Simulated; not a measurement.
All-electron atom: the curium ion Cm13+ in [Hg] 5f1 6p2. Calculated with a radial shooting solver on a logarithmic mesh with Libxc functionals: scalar-relativistic Kohn-Sham, SCAN, spin-polarised, spherical densities, finite nucleus; open shells are filled with parallel spins first (spin-orbit coupling, left out, can overturn this in heavy ions); meta-GGA in the generalised Kohn-Sham scheme; Fermi nuclear charge, rms radius 5.8153 fm.

Normalised radial functions P(r) = r R(r), r in bohr:

r           6s up  6s down
0.001417   0.1118   0.1134
0.001624   0.1200   0.1218
0.001875   0.1287   0.1306
0.002165   0.1373   0.1393
0.002501   0.1455   0.1476
0.002888   0.1529   0.1551
0.003309   0.1588   0.1611
0.003821   0.1634   0.1658
0.004413   0.1657   0.1681
0.005097   0.1649   0.1673
0.005839   0.1606   0.1629
0.006744   0.1514   0.1536
0.007788   0.1366   0.1386
0.008995   0.1154   0.1171
0.01039    0.0870   0.0883
0.0119     0.0534   0.0542
0.01374    0.0110   0.0111
0.01587   -0.0376  -0.0382
0.01833   -0.0901  -0.0914
0.02117   -0.1428  -0.1449
0.02426   -0.1883  -0.1911
0.02801   -0.2258  -0.2291
0.03235   -0.2449  -0.2485
0.03736   -0.2379  -0.2414
0.04315   -0.1989  -0.2018
0.04943   -0.1303  -0.1322
0.05709   -0.0273  -0.0276
0.06593    0.0956   0.0971
0.07614    0.2175   0.2207
0.08794    0.3107   0.3152
0.1007     0.3449   0.3499
0.1164     0.3011   0.3054
0.1344     0.1684   0.1707
0.1552    -0.0342  -0.0349
0.1792    -0.2563  -0.2603
0.2053    -0.4195  -0.4258
0.2371    -0.4753  -0.4821
0.2739    -0.3689  -0.3737
0.3163    -0.1094  -0.1101
0.3653     0.2313   0.2356
0.4185     0.5254   0.5335
0.4833     0.6813   0.6907
0.5582     0.5987   0.6052
0.6446     0.2767   0.2759
0.7385    -0.1628  -0.1702
0.8529    -0.6505  -0.6524
0.985     -1.0147  -1.0124
1.138     -1.1528  -1.1585
1.314     -1.0667  -1.0671
1.505     -0.8419  -0.8359
1.738     -0.5508  -0.5437
2.007     -0.2987  -0.2942
2.318     -0.1324  -0.1303
2.677     -0.0465  -0.0463
3.068     -0.0137  -0.0139
3.543     -0.0029  -0.0029
4.091     -0.0004  -0.0005

6s up: eigenvalue -251.67 eV, 5 radial nodes at r = 0.0142, 0.0590, 0.152, 0.332, 0.704 bohr, <r> = 1.19 bohr, 90 % of the charge inside 1.64 bohr. 6s down: eigenvalue -247.53 eV, 5 radial nodes at r = 0.0142, 0.0590, 0.152, 0.332, 0.703 bohr, <r> = 1.18 bohr, 90 % of the charge inside 1.64 bohr.

Empty levels of this run are not shown, since the potential may be unsettled where no density lies.

The calculation behind this took 0.31 s on one thread (processor not recorded).
